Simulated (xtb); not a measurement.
Species: Cl2Ge, SMILES `[Cl][Ge][Cl]` (charge 0, multiplicity 3).

**Question.** Give a relaxed geometry from xtb with GFN2-xTB.

**Answer.** The end point of this relaxation of the triplet, an excited state (the ground state of GeCl2 is a singlet); the atoms follow the SMILES.
Bonds (Å): Cl1–Ge2 2.217, Ge2–Cl3 2.217. Bond angles (°): Cl1–Ge2–Cl3 111.6.
